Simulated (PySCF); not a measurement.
How the electrostatic solvation energy scales with the dielectric constant

System: H₂BO₂, charge +1, singlet, geometry from GFN2-xTB (a state made from the parent by changing its charge). Level: B3LYP/def2-SVP run with PySCF. Sums are taken with unrounded values, so a last digit can differ.

IEF-PCM at a fixed geometry gives E(solvent) - E(gas) = -66.05 kcal/mol in acetonitrile (ε = 35.688). Other solvents: methanol (ε = 32.613), 2-propanol (ε = 19.264).

Task: Estimate the other solvents by scaling with f(ε) = 1 - 1/ε (Born, for a charge).

Result: f = 0.9720 for acetonitrile; each estimate is -66.05 × f(ε)/0.9720.
| solvent | f(ε) | estimate (kcal/mol) | IEF-PCM run (kcal/mol) |
|---|---|---|---|
| methanol | 0.9693 | -65.87 | -65.87 |
| 2-propanol | 0.9481 | -64.43 | -64.41 |
A sphere with this energy has the Born radius q²f/(2|ΔE|) = 2.44 Å. Cavity and dispersion terms are in neither column.
